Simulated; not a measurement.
Values are calculated unless marked as measured or tabulated.
All-electron atom: the neon ion Ne3+ in [He] 2s2 2p3 (the NIST ground configuration). Level of theory: Dirac Kohn-Sham, PBE, spin-unpolarised, spherical densities, finite nucleus; open shells are shared between the two j in proportion to 2j + 1; Fermi nuclear charge, rms radius 3.0055 fm (a radial shooting solver on a logarithmic mesh with Libxc functionals).

X-ray form factor f0, the Fourier transform of the density (f0(0) = 7):

| sin(theta)/lambda (1/angstrom) | f0 (electrons) |
|---|---|
| 0.05 | 6.932 |
| 0.1 | 6.736 |
| 0.15 | 6.428 |
| 0.2 | 6.034 |
| 0.25 | 5.583 |
| 0.3 | 5.106 |
| 0.4 | 4.170 |
| 0.5 | 3.364 |
| 0.6 | 2.740 |
| 0.8 | 1.975 |
| 1 | 1.613 |
| 1.25 | 1.386 |
| 1.5 | 1.228 |
| 2 | 0.941 |

Time and hardware: the run behind this took 0.03 s (wall time) on one thread (processor not recorded).
